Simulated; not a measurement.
V+, configuration [Ne] 3s2 3p5 3d5 (not the ground configuration). Method: scalar-relativistic Kohn-Sham, PBEsol, spin-polarised, spherical densities, finite nucleus; open shells are filled with parallel spins first; Fermi nuclear charge, rms radius 3.6002 fm; computed with a radial shooting solver on a logarithmic mesh with Libxc functionals.

Unscreened Slater integrals over Kohn-Sham orbitals (cm^-1). They are taken over the spin-up orbitals.

F0(3d,3d): 143570
F2(3d,3d): 64278
F4(3d,3d): 39590
F0(3d,3p): 164540
F2(3d,3p): 75421
G1(3d,3p): 93841
G3(3d,3p): 56023
F0(3d,3s): 169100
G2(3d,3s): 70184
F0(3d,2p): 207020
F2(3d,2p): 33481
G1(3d,2p): 22983
G3(3d,2p): 13004
F0(3p,3p): 194060
F2(3p,3p): 96942
F0(3p,3s): 200480
G1(3p,3s): 132830
F0(3p,2p): 264820
F2(3p,2p): 50813
G0(3p,2p): 19891
G2(3p,2p): 20635
F0(3s,3s): 207600
F0(3s,2p): 276730
G1(3s,2p): 22342
F0(2p,2p): 731760
F2(2p,2p): 343310

Derived for the open shells (J is the average intra-shell exchange parameter used in DFT+U). 3p: J = F2/5 = 19390 cm^-1. 3d: Racah B = F2/49 - 5 F4/441 = 862.9 cm^-1, C = 35 F4/441 = 3142 cm^-1, C/B = 3.64, F4/F2 = 0.616, J = (F2 + F4)/14 = 7419 cm^-1.

The calculation behind this took 0.13 s of wall time on one thread (processor not recorded).
